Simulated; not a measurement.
All-electron atom: Sn2+ in [Kr] 4d10 6s2 (not the ground configuration). All-electron calculation, Dirac Kohn-Sham, LDA (Slater exchange, Perdew-Zunger correlation), spin-unpolarised, spherical densities, finite nucleus; Fermi nuclear charge, rms radius 4.6519 fm. Program: a radial shooting solver on a logarithmic mesh with Libxc functionals.

Normalised radial functions P(r) = r R(r) (large component), r in bohr:

r           4s1/2    4p1/2
0.00158    0.0821   0.0045
0.002142   0.1058   0.0067
0.00288    0.1338   0.0103
0.003903   0.1679   0.0160
0.005289   0.2060   0.0253
0.007168   0.2451   0.0403
0.009715   0.2786   0.0639
0.01306    0.2950   0.0992
0.0177     0.2790   0.1525
0.02399    0.2094   0.2260
0.03251    0.0696   0.3166
0.04407   -0.1360   0.4064
0.05924   -0.3522   0.4534
0.08029   -0.4819   0.3956
0.1088    -0.3763   0.1679
0.1475     0.0240  -0.2181
0.1999     0.5354  -0.5932
0.2687     0.7285  -0.6580
0.3642     0.2790  -0.2104
0.4936    -0.6173   0.5786
0.6689    -1.2487   1.1647
0.9066    -1.1566   1.1523
1.229     -0.6349   0.7126
1.652     -0.2163   0.2893
2.239     -0.0395   0.0682
3.034     -0.0034   0.0082
4.112     -0.0001   0.0004
5.573     0.0000   0.0000
7.493     0.0000   0.0000
10.15     0.0000   0.0000
13.76     0.0000   0.0000

4s1/2: eigenvalue -162.17 eV, 3 radial nodes at r = 0.0364, 0.145, 0.403 bohr, <r> = 0.818 bohr, 90 % of the charge inside 1.18 bohr. 4p1/2: eigenvalue -123.40 eV, 2 radial nodes at r = 0.126, 0.397 bohr, <r> = 0.864 bohr, 90 % of the charge inside 1.27 bohr.

Time and hardware: the run behind this took 0.14 s of wall time on one thread (processor not recorded).
